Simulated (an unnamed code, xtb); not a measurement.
A geometry optimisation of CH2AlClF with r2SCAN-D4/def2-SVP

The starting geometry of this gas-phase doublet was built from a drawn formula by distance geometry and a force field; its bonds are those of `F[C]([AlH2])Cl`.

```yaml
atoms:
  - { symbol: C, position_ang: [-1.3482, 2.3307, -0.8912] }
  - { symbol: Al, position_ang: [0.2466, 2.1951, 0.3466] }
  - { symbol: Cl, position_ang: [-1.2374, 1.1095, -2.1517] }
  - { symbol: F, position_ang: [-2.4751, 2.0917, -0.0963] }
  - { symbol: H, position_ang: [0.3659, 3.1815, 1.5709] }
  - { symbol: H, position_ang: [1.3953, 1.1925, 0.0987] }
```

Problem. Where would you expect an optimisation with r2SCAN-D4/def2-SVP to take it?

Solution. It keeps its bonds, and is `F[C]([AlH2])Cl`.

The energy falls by 0.61 eV over 9 steps:

| step | E − E(last) (eV) |
| --- | --- |
| 1 | 0.613 |
| 2 | 0.351 |
| 3 | 0.237 |
| 4 | 0.111 |
| 5 | 0.004 |
| 6 | 0.001 |
| 7 | 0.000 |
| 8 | 0.000 |
| 9 | 0.000 |

Final geometry (Å):

```xyz
6

C    -1.2971    1.9560   -0.6597
Al    0.3102    2.1535    0.4127
Cl   -1.3957    1.0100   -2.1114
F    -2.4634    2.5310   -0.3717
H     0.1969    3.0598    1.7038
H     1.5962    1.3907   -0.0968
```

From the same start GFN2-xTB ends elsewhere, differing in Al2–Cl3 (2.26 against 3.25 Å here).

The end wasn't checked by frequencies. Open shells are spin-unrestricted. Run with the unnamed code, 65 s on 1 thread of Intel(R) Xeon(R) Platinum 8259CL CPU @ 2.50GHz (Skylake/Cascade Lake), with other jobs on the host.
